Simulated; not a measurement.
Values are calculated unless marked as measured or tabulated.
Neutral hydrogen, configuration 1s1.

Level of theory: Dirac Kohn-Sham, PBEsol, spin-unpolarised, spherical densities, finite nucleus; Gaussian nuclear charge, rms radius 0.8783 fm (a radial shooting solver on a logarithmic mesh with Libxc functionals).

Energy parts (hartree):
total: -0.44990
kinetic: 0.43586
electron-nucleus: -0.93273
Hartree: 0.28666
exchange-correlation: -0.23968

Orbitals (lengths in bohr, moments of r in powers of bohr; <r^-3> diverges for s and p1/2; r(max) is where P^2 peaks; r(90%) holds 90 % of the orbital's charge):
\begin{tabular}{lrrrrrrr}
orbital & occ. & eigenvalue (hartree) & r(90%) & r(max) & <r^2> & <r^-3> & small-component weight \\ \hline
1s1/2 & 1 & -0.23270 & 2.98 & 1.045 & 3.726 & - & 1.16e-05 \\
\end{tabular}

The highest occupied level is 1s1/2 at -6.332 eV. The electron density at the nucleus is 0.2817 e/bohr^3. The density falls to 0.001 e/bohr^3 at r = 3.00 bohr. For comparison, the ionisation energy in NIST's Atomic Spectra Database is 13.598 eV (theoretical). In exact Kohn-Sham theory the highest level is minus the ionisation energy, but local and semilocal functionals leave it too shallow, through self-interaction and a potential that decays too fast; potentials with the right tail come closer. Summed over all electrons, <r^2> = 3.726 bohr^2, which gives a Langevin (diamagnetic) susceptibility term of -2.95 x 10^-6 cm^3/mol.

Beside tabulated values, note that spin-unpolarised runs miss the spin-polarisation part of the exchange energy of open shells.

The run behind this needed 0.02 s (wall time) on one thread (processor not recorded).
